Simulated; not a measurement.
Species: Cm. Configuration: [Rn] 5f7 6d1 7s2. Calculated with a radial shooting solver on a logarithmic mesh with Libxc functionals: scalar-relativistic Kohn-Sham, LDA (Slater exchange, Perdew-Wang correlation), spin-polarised, spherical densities, finite nucleus; open shells are filled with parallel spins first (spin-orbit coupling, left out, can overturn this in heavy ions); Fermi nuclear charge, rms radius 5.8153 fm; hard spherical wall at 20 bohr.

Normalised radial functions P(r) = r R(r), r in bohr:

r            6p up
0.0006135   0.0012
0.00072     0.0016
0.0008449   0.0020
0.0009915   0.0026
0.001164    0.0033
0.001365    0.0043
0.001602    0.0055
0.001896    0.0072
0.002224    0.0092
0.00261     0.0118
0.003063    0.0151
0.003595    0.0193
0.004219    0.0245
0.00495     0.0311
0.005809    0.0391
0.006817    0.0490
0.008       0.0608
0.009389    0.0747
0.01102     0.0906
0.01293     0.1083
0.01517     0.1269
0.01781     0.1452
0.02089     0.1611
0.02472     0.1719
0.02901     0.1727
0.03404     0.1600
0.03994     0.1297
0.04688     0.0796
0.05501     0.0104
0.06455    -0.0715
0.07575    -0.1535
0.0889     -0.2164
0.1043     -0.2378
0.1224     -0.1993
0.1437     -0.0956
0.1686      0.0560
0.1978      0.2134
0.2322      0.3180
0.2725      0.3159
0.3223      0.1756
0.3782     -0.0579
0.4439     -0.3071
0.5209     -0.4689
0.6112     -0.4619
0.7173     -0.2654
0.8418      0.0685
0.9878      0.4384
1.159       0.7383
1.36        0.8981
1.596       0.9019
1.873       0.7823
2.198       0.5968
2.58        0.4028
3.027       0.2403
3.553       0.1257
4.203       0.0544
4.932       0.0207
5.788       0.0065
6.792       0.0016
7.97        0.0003
9.353       0.0000
10.98       0.0000
12.88       0.0000

6p up: eigenvalue -27.099 eV, 4 radial nodes at r = 0.0562, 0.159, 0.365, 0.817 bohr, <r> = 1.67 bohr, 90 % of the charge inside 2.42 bohr.

Timing: the run behind this needed 0.27 s on one thread (processor not recorded).
